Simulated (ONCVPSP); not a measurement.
## polonium (Po): excitation energies, all-electron against ONCV

* Element: polonium
* Generator: ONCVPSP 4.0.1
* Type: optimised norm-conserving Vanderbilt (ONCV)
* Functional: PBE
* Relativity: non-relativistic
* Frozen core: [Kr] 4d10 4f14
* Valence charge: 24
* Reference configuration: 5s2 5p6 5d10 6s2 6p4
* Partial waves: 5s+6s: rc 1.70 bohr, ncon 5, nbas 8, qcut 6.6 1/bohr, 2 projectors; 5p+6p: rc 1.85 bohr, ncon 3, nbas 6, qcut 6.8 1/bohr, 2 projectors; 5d: rc 1.05 bohr, ncon 5, nbas 8, qcut 10.3 1/bohr, 2 projectors, debl 2.3 Ha
* Local potential: polynomial inside 0.80 bohr (lpopt 5, dvloc0 0 Ha)
* Core correction: Teter function, fcfact 3.25, rcfact 1.4

Energies are relative to the spin-unpolarised reference configuration 5s2 5p6 5d10 6s2 6p4; without spin polarisation the order of configurations can differ from experiment.

```json
{"valence configuration": "5s2 5p6 5d10 6s2 6p3", "charge": "+1", "ΔE all-electron (eV)": "9.302", "error AE − PS (meV)": "+0.1"}
{"valence configuration": "5s2 5p6 5d10 6s2 6p2", "charge": "+2", "ΔE all-electron (eV)": "26.215", "error AE − PS (meV)": "-0.1"}
{"valence configuration": "5s2 5p6 5d10 6s2 6p1", "charge": "+3", "ΔE all-electron (eV)": "51.409", "error AE − PS (meV)": "-1.7"}
{"valence configuration": "5s2 5p6 5d10 6s0 6p6", "charge": "0", "ΔE all-electron (eV)": "15.118", "error AE − PS (meV)": "-5.2"}
```

Levels in the configuration 5s2 5p6 5d10 6s2 6p3:

| level | all-electron (eV) | pseudo (eV) |
| --- | --- | --- |
| 5s | -145.263 | -145.272 |
| 5p | -107.867 | -107.872 |
| 5d | -46.024 | -46.024 |
| 6s | -20.902 | -20.902 |
| 6p | -12.981 | -12.981 |

Note: ghosts flagged at negative energy: s at -214.1 eV; GHOST(+) flagged for p at 130.7 eV. A true bound ghost makes a file unfit for plane-wave use.

The ONCVPSP run behind this took 5.5 s of wall time on one thread (processor not recorded).
